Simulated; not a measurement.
Consider the ligand exchange at a B–C bond: `CB/C=C/Cl` + `NC=[Se]` → `CBNC=[Se]` + `C=CCl`.

Isolated molecules relaxed with PBE0-D4/def2-TZVP; ΔE leaves out vibrations. CCSD(T)/CBS is the MP2 limit (def2-TZVPP, def2-QZVPP) plus CCSD(T) − MP2 in def2-TZVPP, frozen cores. This one scheme is used for every species. Functionals use def2-TZVPP. For Se outer-core shells are correlated without core-valence functions, which leaves a few kJ/mol of doubt a bond. Scalar relativity is left out up to krypton. One conformer a species, not always the lowest.

`CB/C=C/Cl`:

Cartesian coordinates in Å:
```
C -0.308 0.563 -1.448
B -0.209 -0.743 -0.600
C 0.152 -0.808 0.898
C 0.418 0.298 1.594
Cl 0.828 0.320 3.259
H 0.364 0.484 -2.311
H -1.312 0.628 -1.888
H -0.100 1.506 -0.939
H -0.432 -1.783 -1.158
H 0.200 -1.757 1.426
H 0.398 1.292 1.166
```

`NC=[Se]`:

Z-matrix (Å, degrees):
```
N
C 1 1.328
H 1 1.008 2 119.3
H 1 1.006 2 121.8 3 -180.0
Se 2 1.780 1 126.0 3 -0.0
H 2 1.089 1 113.4 3 180.0
```

`CBNC=[Se]`:

```xyz
11

C    -0.344    1.514   -0.264
B     0.152    0.191   -0.917
N     0.328   -1.043   -0.219
C     0.108   -1.298    1.092
Se    0.346   -2.859    1.889
H    -0.547    1.494    0.808
H    -1.258    1.841   -0.775
H     0.387    2.307   -0.457
H     0.418    0.147   -2.083
H     0.654   -1.855   -0.729
H    -0.243   -0.439    1.656
```

`C=CCl`:

Cartesian coordinates in Å:
```
C -0.452 -0.436 -0.388
C 0.436 0.360 0.178
Cl 0.371 0.830 1.832
H -1.289 -0.848 0.161
H -0.348 -0.690 -1.436
H 1.282 0.785 -0.348
```

```json
{"level": "PBE", "ΔE (eV)": "-0.80"}
{"level": "HF/CBS(def2)", "ΔE (eV)": "-0.89"}
```

(1) What does CCSD(T)/CBS give? (Best estimate.)

Largest T1 diagnostic among the species: 0.017.

Answers

(1) Computed: -0.93 eV. The listed levels differ from it by 0.13, 0.04 eV.

CCSD(T)/CBS has its own doubt, a few kJ/mol and more with outer-core shells, so smaller differences from it don't rank the levels.

Wall times of runs on species here (6 to 11 atoms): PBE0-D4/def2-TZVPP single point (4 runs), 0.6 to 3 s each on 2 to 4 threads; PBE0-D4/def2-TZVP relaxation (4 runs), 4.2 to 37 s each on 2 to 4 threads; MP2/def2-QZVPP single point (3 runs), 12 to 31 s each on 2 to 4 threads; CCSD(T)/def2-QZVPP single point, 41 s on 4 threads; CCSD(T)/def2-TZVPP single point (4 runs), 4.2 s to 3.7 min each on 2 to 4 threads; PBE0-D4/def2-TZVP vibrational analysis (3 runs), 15 s to 7.5 min each on 2 to 4 threads. They ran on various Arm Neoverse and Intel Xeon processors (where recorded). Some hosts were shared with other jobs. The program was a development build.
